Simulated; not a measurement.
Ionisation ladder of manganese, from Mn10+ to Mn20+. Each ion is in the ground configuration listed by NIST, and IE = E(next ion) - E(this ion). Method: scalar-relativistic Kohn-Sham, LDA (Slater exchange, Perdew-Wang correlation), spin-unpolarised, spherical densities, finite nucleus; Fermi nuclear charge, rms radius 3.7057 fm; computed with a radial shooting solver on a logarithmic mesh with Libxc functionals.

species  configuration  E (hartree)  IE, Delta-SCF (eV)  -e(HOMO) (eV)  HOMO  <r> HOMO (bohr)  IE, NIST (eV)       kind  error (eV)
Mn10+     [Ne] 3s2 3p3  -1116.95408              281.34         266.64    3p            0.759          286.1  semi-emp.        -4.8
Mn11+     [Ne] 3s2 3p2  -1106.61515              311.27         296.22    3p            0.743            314  semi-emp.        -3.1
Mn12+     [Ne] 3s2 3p1  -1095.17602              341.83         326.50    3p            0.728            344  semi-emp.        -1.8
Mn13+         [Ne] 3s2  -1082.61385              405.17         389.94    3s            0.720          403.0  semi-emp.        +2.2
Mn14+         [Ne] 3s1  -1067.72428              434.77         420.36    3s            0.709         435.17  semi-emp.        -0.4
Mn15+             [Ne]  -1051.74674              1138.0         1091.9    2p            0.242           1134  semi-emp.        +4.3
Mn16+     [He] 2s2 2p5  -1009.92724              1232.2         1184.8    2p            0.237           1224  semi-emp.        +8.1
Mn17+     [He] 2s2 2p4   -964.64351              1329.0         1280.4    2p            0.233           1320  semi-emp.        +8.7
Mn18+     [He] 2s2 2p3   -915.80379              1428.1         1378.3    2p            0.228           1431  semi-emp.        -2.8
Mn19+     [He] 2s2 2p2   -863.32311              1529.2         1478.5    2p            0.224           1537  semi-emp.        -8.0
Mn20+     [He] 2s2 2p1   -807.12708              1631.8         1580.4    2p            0.220           1643  semi-emp.       -11.4

Reference values: NIST Atomic Spectra Database (exp. = measured, semi-emp. = semi-empirical, theory = theoretical value adopted there). Errors are taken from the NIST values before rounding. The ionisation energy per charge of the ion left behind rises most, in proportion, at Mn15+ ([Ne]), from 28.985 to 71.123 eV. Against the entries that are not theoretical the mean signed error is -0.2 % and the largest -1.7 %. Spin polarisation and multiplet splitting are left out, so open shells lie too high by an amount that depends on their filling.

Beside tabulated values, note that spin-unpolarised runs miss the spin-polarisation part of the exchange energy of open shells.

Run times: 12 timed runs behind this took 0.03 to 3.5 s of wall time each (median 0.05 s), on one thread (processor not recorded).
